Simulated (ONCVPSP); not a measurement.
Pseudopotential generation for Md: ONCV, PBE, scalar-relativistic.

ONCVPSP 4.0.1 input, shortened (lines: element, Z, core and valence counts, functional; n l f; lmax; l rc ep ncon nbas qcut; lloc lpopt rc5 dvloc0; l nproj debl; icmod fcfact rcfact), PBE, scalar-relativistic:

```
  Md 101.00   14    5        4      upf
    1    0    2.00
    2    0    2.00
    2    1    6.00
    3    0    2.00
    3    1    6.00
    3    2   10.00
    4    0    2.00
    4    1    6.00
    4    2   10.00
    4    3   14.00
    5    0    2.00
    5    1    6.00
    5    2   10.00
    5    3   12.00
    6    0    2.00
    6    1    6.00
    6    2    1.00
    7    0    1.00
    7    1    1.00
    2
    0    2.25    0.00    3    8    5.50
    1    2.80    0.00    3    6    5.40
    2    2.25    0.00    5    9    4.80
    4    3    1.50    0.00
    0    2    2.40
    1    2    2.00
    2    1    3.90
    1    0.45    0.00
```

All-electron outer shells of the reference configuration (PBE, scalar-relativistic, ld1.x):

```tsv
shell	level (eV)	outermost node (bohr)	outermost maximum (bohr)
5d	-149.23	0.37	0.67
6s	-68.27	0.65	1.12
6p	-30.49	0.75	1.36
5f	-12.17	0.36	0.80
7s	-6.06	1.45	2.92
6d	-2.77	0.89	2.09
7p	-1.84	1.90	4.47
```

Problem. Does the generator finish with these settings?

Solution. Yes, a potential is produced and its reference levels are reproduced.

Problem. Estimate the cutoffs (Ha) at which the residual kinetic energy of the hardest occupied pseudo-wave falls to 1 and 0.1 mHa per electron.

Solution. 8.9 Ha and 12 Ha.

Problem. Does the potential have ghost states?

Solution. No bound ghost flagged; no localised positive-energy state flagged.

Problem. Tests: 6s2 6p6 6d1 7s2 7p0; 6s2 6p6 6d1 7s1 7p0; 6s2 6p6 6d1 7s0 7p0; 6s2 6p6 6d0 7s2 7p0. Which has the largest error in its energy relative to the reference configuration, and how large is it?

Solution. 6s2 6p6 6d1 7s0 7p0, with -33 meV (all-electron minus pseudo) on +17.47 eV.

Timing: the ONCVPSP run behind this took 6.7 s on one thread (processor not recorded).
